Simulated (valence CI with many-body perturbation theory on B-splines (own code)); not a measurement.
# Ac56+: electric-dipole lines

Computed by valence CI with perturbative core correlation (CI+MBPT): five valence electrons over a frozen Dirac-Fock core [Ar] 3d10, a basis of 11 s, 11 p, 10 d, 8 f, 5 g, 2 h functions for each j, with the one-electron correlation potential Σ1 (screened to all orders), the two-electron term Σ2, the three-electron term Σ3, Breit, model QED; selected single and double excitations, second order for the rest, scaled by the run's own slope (own B-spline code, finite nucleus).

The last digits are not significant, and no measured levels were compared; by estimate large intervals hold to a few tenths of a per cent, small ones and those within an open d or f shell to about a per cent. Among the levels kept, up to 2100 cm⁻¹ of a level comes from second order outside the variational space, and about a tenth of that is noise between levels of different J, which matters for small intervals.

Lines 201 to 250 of 585 in falling wavelength, among levels below 7826.0 × 10³ cm⁻¹, chosen from the strongest by gf and those to the six lowest levels. Wavelengths and rates use the calculated energies. Electric multipoles are in the length gauge, E1 and E2 with the static RPA response of the core. Weak lines are less certain than strong ones. Lines between different terms over intervals too small for the method are left out, as are lines whose strength nearly cancels. Where a level lies close to another of its J and parity, the split of strength between their lines is uncertain. The highest levels of a list are the least certain.

Levels are named by their leading jj configuration (3d3/2^4 stands for four electrons in 3d with j = 3/2), which in mixed levels can hold well under half, so a name can repeat and another be missing. Letters in brackets count levels of one name in rising energy.

```tsv
λ vac (nm)	Upper	Lower	A (s⁻¹)	log gf	Branch %
4.573	(4s^2 4p1/2 4d3/2 4d5/2) J=5/2	(4s^2 4p1/2 4p3/2 4d3/2) J=3/2 [a]	1.97e+11	-0.43	29.5
4.568	(4s 4p1/2 4p3/2^2 4d5/2) J=3/2 [b]	(4s 4p1/2 4p3/2^3) J=5/2	2.61e+11	-0.49	10.7
4.565	(4s^2 4p1/2^2 4d5/2) J=5/2	(4s^2 4p1/2^2 4p3/2) J=3/2	5.63e+11	0.02	100.0
4.565	(4s 4p1/2^2 4d3/2 4d5/2) J=5/2 [a]	(4s 4p1/2^2 4p3/2 4d3/2) J=3/2 [a]	2.75e+11	-0.29	53.2
4.564	(4s 4p1/2^2 4d5/2^2) J=9/2	(4s 4p1/2^2 4p3/2 4d5/2) J=7/2 [a]	6.99e+11	0.34	44.5
4.564	(4s^2 4p1/2 4d5/2^2) J=1/2	(4s^2 4p1/2 4p3/2 4d5/2) J=1/2	3.53e+11	-0.66	26.2
4.562	(4s^2 4p1/2 4d3/2 4d5/2) J=3/2 [b]	(4s^2 4p1/2 4p3/2 4d3/2) J=1/2 [b]	2.65e+11	-0.48	4.4
4.561	(4s^2 4p1/2 4p3/2 4d5/2) J=5/2 [a]	(4s^2 4p1/2 4p3/2^2) J=3/2	1.05e+11	-0.71	26.3
4.561	(4s 4p1/2^2 4p3/2 4d5/2) J=1/2	(4s 4p1/2^2 4p3/2^2) J=1/2	6.72e+11	-0.38	84.5
4.556	(4s^2 4p1/2 4d3/2 4d5/2) J=5/2	(4s^2 4p1/2 4p3/2 4d3/2) J=5/2 [a]	3.03e+11	-0.25	45.2
4.550	(4s 4p1/2^2 4d3/2 4d5/2) J=5/2 [a]	(4s 4p1/2^2 4p3/2 4d3/2) J=5/2 [a]	1.24e+11	-0.64	24.0
4.549	(4s 4p1/2^2 4d5/2^2) J=1/2	(4s 4p1/2^2 4p3/2 4d5/2) J=1/2	3.44e+11	-0.67	27.2
4.543	(4s^2 4p1/2 4d3/2 4d5/2) J=3/2 [b]	(4s^2 4p1/2 4p3/2 4d3/2) J=3/2 [b]	2.22e+11	-0.56	3.7
4.538	(4s 4p1/2^2 4p3/2 4d5/2) J=3/2 [b]	(4s 4p1/2^2 4p3/2^2) J=3/2	8.33e+10	-0.99	3.9
4.531	(4s^2 4p1/2 4d5/2^2) J=1/2	(4s^2 4p1/2 4p3/2 4d5/2) J=3/2 [b]	9.59e+11	-0.23	71.1
4.528	(4s 4p1/2 4p3/2^2 4d5/2) J=3/2 [a]	(4s 4p1/2 4p3/2^3) J=3/2 [a]	3.12e+11	-0.42	16.4
4.526	(4s 4p1/2 4p3/2^2 4d5/2) J=3/2 [d]	(4s 4p1/2 4p3/2^3) J=3/2 [b]	5.72e+11	-0.15	13.0
4.523	(4s^2 4p1/2 4p3/2 4d5/2) J=3/2 [b]	(4s^2 4p1/2 4p3/2^2) J=1/2	6.17e+11	-0.12	80.0
4.521	(4s 4p1/2 4p3/2^2 4d5/2) J=1/2 [c]	(4s 4p1/2 4p3/2^3) J=3/2 [b]	4.15e+11	-0.59	11.1
4.513	(4s 4p1/2^2 4d3/2 4d5/2) J=3/2 [a]	(4s 4p1/2^2 4p3/2 4d3/2) J=1/2 [a]	3.60e+11	-0.36	54.9
4.512	(4s^2 4p1/2 4d3/2 4d5/2) J=3/2 [a]	(4s^2 4p1/2 4p3/2 4d3/2) J=1/2 [a]	1.83e+11	-0.65	23.0
4.511	(4s^2 4p1/2 4d3/2 4d5/2) J=3/2 [a]	(4s^2 4p1/2 4p3/2 4d3/2) J=3/2 [a]	4.23e+11	-0.29	53.0
4.507	(4s 4p1/2^2 4d3/2 4d5/2) J=3/2 [a]	(4s 4p1/2^2 4p3/2 4d3/2) J=3/2 [a]	1.87e+11	-0.64	28.5
4.505	(4s 4p1/2^2 4p3/2 4d5/2) J=3/2 [b]	(4s 4p1/2^2 4p3/2^2) J=1/2	5.10e+11	-0.21	24.1
4.505	(4s 4p1/2 4p3/2^2 4d5/2) J=5/2 [c]	(4s 4p1/2 4p3/2^3) J=5/2	2.68e+11	-0.31	9.5
4.504	(4s 4p1/2 4p3/2^2 4d5/2) J=3/2 [d]	(4s 4p1/2 4p3/2^3) J=1/2	1.34e+11	-0.79	3.0
4.499	(4s 4p1/2 4p3/2^2 4d5/2) J=1/2 [c]	(4s 4p1/2 4p3/2^3) J=1/2	5.64e+11	-0.47	15.1
4.498	(4s 4p1/2^2 4d5/2^2) J=5/2	(4s 4p1/2^2 4p3/2 4d5/2) J=3/2 [a]	9.54e+10	-0.76	6.3
4.495	(4s 4p1/2^2 4d5/2^2) J=7/2	(4s 4p1/2^2 4p3/2 4d5/2) J=7/2 [b]	2.08e+11	-0.30	12.4
4.494	(4s^2 4p1/2 4d3/2 4d5/2) J=3/2 [a]	(4s^2 4p1/2 4p3/2 4d3/2) J=5/2 [a]	9.12e+10	-0.96	11.5
4.491	(4s^2 4p1/2 4p3/2 4d5/2) J=1/2	(4s^2 4p1/2 4p3/2^2) J=1/2	8.42e+11	-0.29	85.4
4.487	(4s 4p1/2^2 4p3/2 4d5/2) J=5/2 [b]	(4s 4p1/2^2 4p3/2^2) J=3/2	1.04e+12	0.28	43.0
4.484	(4s^2 4p1/2 4d3/2 4d5/2) J=1/2	(4s^2 4p1/2 4p3/2 4d3/2) J=1/2 [a]	6.11e+11	-0.43	74.1
4.483	(4s 4p1/2^2 4d5/2^2) J=5/2	(4s 4p1/2^2 4p3/2 4d5/2) J=7/2 [a]	8.88e+10	-0.79	5.8
4.482	(4s^2 4p1/2 4d3/2 4d5/2) J=1/2	(4s^2 4p1/2 4p3/2 4d3/2) J=3/2 [a]	1.74e+11	-0.98	21.1
4.482	(4s^2 4p1/2 4p3/2 4f5/2) J=5/2 [c]	(4s^2 4p1/2 4p3/2 4d3/2) J=3/2 [b]	5.27e+11	-0.02	21.7
4.480	(4s 4p1/2^2 4p3/2 4d5/2) J=7/2 [a]	(4s 4p1/2^2 4p3/2^2) J=5/2	6.32e+11	0.18	81.2
4.474	(4s 4p1/2 4p3/2^2 4d5/2) J=5/2 [b]	(4s 4p1/2 4p3/2^3) J=3/2 [a]	2.88e+11	-0.28	11.2
4.469	(4s 4p1/2 4p3/2^2 4d5/2) J=5/2 [d]	(4s 4p1/2 4p3/2^3) J=5/2	1.24e+11	-0.65	7.0
4.465	(4s 4p1/2^2 4p3/2 4d5/2) J=3/2 [a]	(4s 4p1/2^2 4p3/2^2) J=5/2	9.85e+10	-0.93	15.6
4.456	(4s^2 4p1/2 4p3/2 4f5/2) J=3/2 [b]	(4s^2 4p1/2 4p3/2 4d3/2) J=1/2 [b]	3.10e+11	-0.43	24.3
4.454	(4s^2 4p1/2 4p3/2 4d5/2) J=5/2 [b]	(4s^2 4p1/2 4p3/2^2) J=5/2	2.24e+11	-0.40	14.4
4.435	(4s 4p1/2^2 4p3/2 4f5/2) J=3/2 [a]	(4s 4p1/2^2 4p3/2 4d3/2) J=3/2 [b]	1.18e+11	-0.86	14.0
4.432	(4s^2 4p1/2 4p3/2 4d5/2) J=7/2 [b]	(4s^2 4p1/2 4p3/2^2) J=5/2	1.13e+12	0.42	100.0
4.431	(4s^2 4p1/2 4p3/2 4f5/2) J=1/2	(4s^2 4p1/2 4p3/2 4d3/2) J=1/2 [b]	2.76e+11	-0.79	55.7
4.422	(4s^2 4p1/2 4p3/2 4f7/2) J=7/2 [a]	(4s^2 4p1/2 4p3/2 4d3/2) J=5/2 [b]	2.75e+11	-0.19	29.7
4.411	(4s 4p1/2 4p3/2^2 4d5/2) J=5/2 [f]	(4s 4p1/2 4p3/2^3) J=3/2 [b]	9.26e+11	0.21	14.8
4.399	(4s 4p1/2^2 4d5/2^2) J=3/2	(4s 4p1/2^2 4p3/2 4d5/2) J=3/2 [a]	3.20e+11	-0.43	24.6
4.398	(4s^2 4p3/2 4d3/2^2) J=5/2	(4s 4p1/2 4p3/2^3) J=3/2 [b]	4.55e+11	-0.10	5.6
4.393	(4s^2 4p1/2 4d5/2^2) J=7/2	(4s^2 4p1/2 4p3/2 4d5/2) J=5/2 [a]	5.67e+10	-0.88	2.9
```

Time and hardware: the calculation behind this took 9.5 min on one thread of Arm Neoverse N1. The host was shared with other jobs, which can slow a run.
